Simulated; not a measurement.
`CC[Si](F)(F)Cl` + `C[B-]1(F)OC(C(F)(F)F)=CC(C(F)(F)F)=[O+]1` → `CC[Si](F)(F)F` + `C[B-]1(Cl)OC(C(F)(F)F)=CC(C(F)(F)F)=[O+]1`  (redistribution)

Isolated molecules relaxed with PBE0-D4/def2-TZVP; ΔE leaves out vibrations. CCSD(T)/CBS adds triple-zeta CCSD(T) − MP2 to the extrapolated MP2 energy (def2 sets, frozen cores). DFT in def2-TZVPP. One conformer a species, not always the lowest.

CCSD(T)/CBS gives -4.5 kJ/mol.

Question: Another level gave -7.5 kJ/mol. Which?
A. MP2/def2-TZVPP
B. CCSD(T)/def2-TZVPP
C. revPBE/def2-TZVPP
D. B2PLYP/def2-TZVPP

Answer: A. MP2/def2-TZVPP -7.5, B2PLYP 1.6, revPBE 8.3, CCSD(T)/def2-TZVPP -2.5 kJ/mol.

Largest T1 diagnostic among the species: 0.015.

At CCSD(T), def2-SVP lies +17.7 kJ/mol from the extrapolated value and def2-TZVPP +2.1 kJ/mol. The D4 term adds −4.6 kJ/mol with B3LYP and −2.7 kJ/mol with PBE0; it sums over pairs of atoms, weighted by their polarisabilities, and B3LYP, whose exchange is more repulsive, gets the larger term. In def2-TZVPP, CCSD(T) changes the Hartree–Fock value by −8.8 kJ/mol (the triples alone add −1.3 kJ/mol) and MP2 changes it by −13.9 kJ/mol.

B3LYP here is the variant with VWN-RPA as its local correlation; programs differ in this.

CCSD(T)/CBS has its own doubt, a few kJ/mol and more with outer-core shells, so smaller differences from it don't rank the levels.

Wall times of runs on species here (11 to 20 atoms): PBE0-D4/def2-TZVPP single point (4 runs), 2.1 to 18 s each on 4 to 11 threads, plus one NVIDIA H100 GPU for 2 of the runs; PBE0-D4/def2-TZVP vibrational analysis (2 runs), 2.1 to 3.8 min each on 4 threads. They ran on various AMD EPYC, Arm Neoverse and Intel Xeon processors. The hosts were shared, and the program was a development build.
